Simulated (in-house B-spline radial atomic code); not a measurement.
A run on an ion of nuclear charge 20 with 18.64 electrons that did not converge. Method: non-relativistic SCAN, spin-polarised, spherical fractional occupations, point nucleus; computed with a B-spline radial code for spherical atoms.

Command:
```bash
python run_scf.py task.json out
```
Settings:
```
Z                20
configuration    [Ne] 3s1.64 3p6 4s1
hamiltonian      nr
method           scan,scan
spin_polarised   True
```

First and last ten iterations of the last attempt (damped for 15 steps, keeping 80 % of the old Fock matrix, then DIIS):
```
 iter        energy (Eh)    residual
    1        -676.635017    3.56e-02
    2        -676.638132    1.94e-03
    3        -676.638142    1.63e-03
    4        -676.638148    1.37e-03
    5        -676.638152    1.15e-03
    6        -676.638155    9.63e-04
    7        -676.638157    8.08e-04
    8        -676.638158    6.78e-04
    9        -676.638158    5.69e-04
   10        -676.638159    4.78e-04
  111        -676.638160    1.30e-06
  112        -676.638160    1.41e-06
  113        -676.638160    5.55e-07
  114        -676.638160    6.21e-07
  115        -676.638160    1.37e-06
  116        -676.638160    6.79e-06
  117        -676.638160    4.61e-07
  118        -676.638160    1.29e-06
  119        -676.638160    1.33e-06
  120        -676.638160    7.75e-07
 not converged after 120 iterations
```

The smallest residual met was 4.5e-07; the threshold is about 2e-07. Over the last five steps the energy moves by less than 1e-08 hartree, but the orbitals didn't meet the threshold. Run time, properties included: 1.5 s on 1 thread of Arm Neoverse V1, on a shared host.
